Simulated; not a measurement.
Values are calculated unless marked as measured or tabulated.
Problem. Ionisation ladder of curium, from Cm88+ to Cm95+. Each ion is in the ground configuration listed by NIST, and IE = E(next ion) - E(this ion), with E = 0 for the bare nucleus. Level of theory: non-relativistic Kohn-Sham, PBE, spin-polarised, spherical densities, point nucleus; open shells are filled with parallel spins first (spin-orbit coupling, left out, can overturn this in heavy ions); relativity is left out, which matters for an element this heavy (a radial shooting solver on a logarithmic mesh with Libxc functionals).

species  configuration  IE, Delta-SCF (eV)  -e(HOMO) (eV)     HOMO
Cm88+     [He] 2s2 2p4                   ?          27800  2p down
Cm89+     [He] 2s2 2p3               28543          28332    2p up
Cm90+     [He] 2s2 2p2               28961          28753    2p up
Cm91+     [He] 2s2 2p1                   ?          29168    2p up
Cm92+         [He] 2s2               29937          29787       2s
Cm93+         [He] 2s1               30323          30173    2s up
Cm94+             [He]                   ?         123151       1s
Cm95+              1s1                   ?         124776    1s up

Estimate the withheld Delta-SCF values.

Solution. Cm88+: 27999 eV (NIST 28700); Cm91+: 29371 eV (NIST 35200); Cm94+: 123745 eV (NIST 143311); Cm95+: 125373 eV (NIST 145740).

Run times: 8 timed runs behind this took 0.03 to 0.07 s of wall time each (median 0.04 s), on one thread (processor not recorded).
